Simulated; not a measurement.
`O[SiH2]N[SiH2][SiH3]` + `[SiH3]CC[SiH2]Cl` → `O[SiH2]CC[SiH3]` + `[SiH3][SiH2]N[SiH2]Cl`  (redistribution)

Calculated with an electronic-structure code (gas phase, PBE0-D4/def2-TZVP geometries, no zero-point term in ΔE). CCSD(T)/CBS adds triple-zeta CCSD(T) − MP2 to the extrapolated MP2 energy (def2 sets, frozen cores). DFT in def2-TZVPP. B3LYP here is the variant with VWN-RPA as its local correlation; programs differ in this. One conformer a species, not always the lowest.

```tsv
level	ΔE (kcal/mol)
r2SCAN-D4	1.5
ωB97X-V	1.7
ωB97M-V	1.7
PBE	1.5
B3LYP	1.5
HF/def2-TZVPP	2.0
CCSD/def2-TZVPP	1.8
HF/CBS(def2)	2.0
```

(1) What does CCSD(T)/CBS give? (An estimate is asked.)

Largest T1 diagnostic among the species: 0.012.

Answers

(1) The calculation gave: +1.8 kcal/mol. The listed levels differ from it by -0.3, -0.1, -0.1, -0.3, -0.3, 0.2, 0.0, 0.2 kcal/mol.

CCSD(T)/CBS has its own doubt, a few kJ/mol and more with outer-core shells, so smaller differences from it don't rank the levels.

Wall-clock times of runs on species here: PBE0-D4/def2-TZVP vibrational analysis (2 runs), 2.1 to 6.3 min each. They ran on 2 to 4 threads of AMD EPYC 7R13 (where recorded), plus one NVIDIA H100 GPU for one of the runs. Some shared hosts and GPUs; development build.
